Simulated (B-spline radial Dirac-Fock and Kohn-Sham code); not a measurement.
These are calculated numbers from a B-spline atomic structure program; the model is Dirac-Fock densities.

Question: This computed X-ray form factor belongs to an atom or ion in its tabulated ground configuration. Which?

```
sin θ/λ (Å⁻¹)     f₀
          0.1  7.996
         0.22  7.982
         0.34  7.957
         0.77  7.782
         1.17  7.508
         2.18  6.466
         4.06  4.153
         4.99  3.230
         6.14  2.413
```

Answer: Gd⁵⁶⁺, with 8 electrons in [He] 2s2 2p4. f₀ tends to the number of electrons as s goes to zero, which the first rows give only roughly, and the rate of fall reflects the nuclear charge, 64.

Question: This computed X-ray form factor belongs to an atom or ion in its tabulated ground configuration. Which?

```
sin θ/λ (Å⁻¹)     f₀
         0.04  5.999
         0.07  5.998
         0.09  5.997
         0.12  5.994
         0.46  5.913
         0.57  5.868
         1.14  5.496
         2.82  3.728
         3.54  3.017
```

Answer: Te⁴⁶⁺, with 6 electrons in [He] 2s2 2p2. f₀ tends to the number of electrons as s goes to zero, which the first rows give only roughly, and the rate of fall reflects the nuclear charge, 52.

Question: This computed X-ray form factor belongs to an atom or ion in its tabulated ground configuration. Which?

| sin θ/λ (Å⁻¹) | f₀ |
| --- | --- |
| 0.1 | 26.947 |
| 0.14 | 26.896 |
| 0.17 | 26.847 |
| 0.4 | 26.169 |
| 0.47 | 25.862 |
| 0.8 | 23.878 |
| 1.61 | 17.015 |
| 1.92 | 14.417 |
| 3.25 | 7.333 |

Answer: W⁴⁷⁺, with 27 electrons in [Ar] 3d9. f₀ tends to the number of electrons as s goes to zero, which the first rows give only roughly, and the rate of fall reflects the nuclear charge, 74.

Question: This computed X-ray form factor belongs to an atom or ion in its tabulated ground configuration. Which?

```
sin θ/λ (Å⁻¹)      f₀
         0.11  21.554
         0.21  20.444
         0.25  19.847
         0.31  18.828
         1.08   7.556
         1.33   6.369
          4.6   1.315
         5.66   1.084
         6.95   0.886
```

Answer: Ge¹⁰⁺, with 22 electrons in [Ar] 3d4. f₀ tends to the number of electrons as s goes to zero, which the first rows give only roughly, and the rate of fall reflects the nuclear charge, 32.

Question: This computed X-ray form factor belongs to an atom or ion in its tabulated ground configuration. Which?

```csv
sin θ/λ (Å⁻¹),f₀
0.2,65.241
0.25,63.787
0.35,60.218
0.5,53.889
0.6,49.503
0.7,45.274
0.8,41.348
2,17.127
3,11.937
```

Answer: Th²²⁺, with 68 electrons in [Xe] 4f14. f₀ tends to the number of electrons as s goes to zero, which the first rows give only roughly, and the rate of fall reflects the nuclear charge, 90.
